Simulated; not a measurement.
Results of a calculation; reference values are marked as such.
Species: Po24+. Configuration: [Kr] 4d10 4f14. Code: a radial shooting solver on a logarithmic mesh with Libxc functionals. Model: Dirac Kohn-Sham, relativistic LDA (MacDonald-Vosko exchange, VWN5 correlation), spin-unpolarised, spherical densities, finite nucleus; Fermi nuclear charge, rms radius 5.5628 fm.

Radial electron density D(r) = 4 pi r^2 rho(r):

| r (bohr) | D(r) (e/bohr) |
|---|---|
| 0.001417 | 22.88 |
| 0.001598 | 26.85 |
| 0.001816 | 31.70 |
| 0.002048 | 36.88 |
| 0.002309 | 42.68 |
| 0.002624 | 49.58 |
| 0.002958 | 56.68 |
| 0.003362 | 64.86 |
| 0.003791 | 73.00 |
| 0.004274 | 81.42 |
| 0.004858 | 90.47 |
| 0.005477 | 98.71 |
| 0.006225 | 106.8 |
| 0.007019 | 113.5 |
| 0.007914 | 118.7 |
| 0.008995 | 122.4 |
| 0.01014 | 123.9 |
| 0.01153 | 123.2 |
| 0.013 | 120.8 |
| 0.01465 | 117.3 |
| 0.01665 | 113.1 |
| 0.01878 | 110.2 |
| 0.02134 | 109.4 |
| 0.02406 | 111.9 |
| 0.02713 | 118.0 |
| 0.03083 | 128.0 |
| 0.03477 | 139.0 |
| 0.0392 | 149.2 |
| 0.04455 | 156.4 |
| 0.05023 | 157.3 |
| 0.05709 | 151.6 |
| 0.06437 | 141.9 |
| 0.07258 | 131.8 |
| 0.08249 | 125.5 |
| 0.093 | 126.7 |
| 0.1057 | 135.0 |
| 0.1192 | 144.4 |
| 0.1344 | 148.8 |
| 0.1527 | 142.6 |
| 0.1722 | 126.7 |
| 0.1957 | 105.7 |
| 0.2207 | 90.91 |
| 0.2488 | 86.31 |
| 0.2828 | 91.27 |
| 0.3188 | 98.06 |
| 0.3624 | 98.77 |
| 0.4086 | 89.33 |
| 0.4606 | 71.72 |
| 0.5236 | 49.47 |
| 0.5903 | 30.64 |
| 0.6709 | 15.91 |
| 0.7564 | 7.465 |
| 0.8529 | 3.025 |
| 0.9694 | 0.9659 |
| 1.093 | 0.2748 |
| 1.242 | 0.05719 |
| 1.401 | 0.01025 |

D(r) has 4 maxima, at r = 0.0104, 0.0483, 0.134, 0.343 bohr, and minima at 0.0207, 0.0859, 0.247 bohr, inside which lie 2.04, 11.04, 30.50 electrons.

The run behind this took 0.12 s of wall time on one thread (processor not recorded).
